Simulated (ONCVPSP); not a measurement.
## Cutoff test, Ag (Z = 47), ONCV

- Element: Ag (Z = 47)
- Generator: ONCVPSP 4.0.1
- Type: optimised norm-conserving Vanderbilt (ONCV)
- Functional: PBEsol
- Relativity: scalar-relativistic
- Frozen core: [Ar] 3d10
- Valence charge: 19
- Reference configuration: 4s2 4p6 4d10 5s1
- Partial waves: 4s+5s: rc 1.30 bohr, ncon 3, nbas 7, qcut 8.9 1/bohr, 2 projectors; 4p: rc 1.10 bohr, ncon 4, nbas 8, qcut 8.1 1/bohr, 2 projectors, debl 2.4 Ha; 4d: rc 1.95 bohr, ncon 4, nbas 9, qcut 8.4 1/bohr, 2 projectors, debl 3.4 Ha
- Local potential: polynomial inside 1.05 bohr (lpopt 3, dvloc0 2 Ha)
- Core correction: Teter function, fcfact 3.75, rcfact 1.15

Q: For each optimised wave give the share of its norm inside rc, the residual kinetic energy above qcut (Ha) and the cutoffs (Ha) for errors of 10, 1, 0.1 and 0.01 mHa per electron.

A:

```csv
wave,norm inside rc,residual KE,10 mHa,1 mHa,0.1 mHa,0.01 mHa
4s,0.892,9.7e-06,24.1,30.2,34.8,40.1
5s,0.032,3.1e-06,17.6,26.4,32.4,37.5
4p,0.657,2.7e-03,24.6,62.8,161.6,197.9
p projector 2,0.048,4.7e-04,11.6,28.8,56.8,146.9
4d,0.821,2.8e-07,19.9,24.6,28.4,31.2
d projector 2,0.239,5.0e-06,22.1,26.8,30.6,34.4
```

The occupied waves need 63 Ha and 162 Ha for 1 and 0.1 mHa. 1 of 4 tests not solved or not reliable.

Timing: the ONCVPSP run behind this took 3 s of wall time on one thread (processor not recorded).
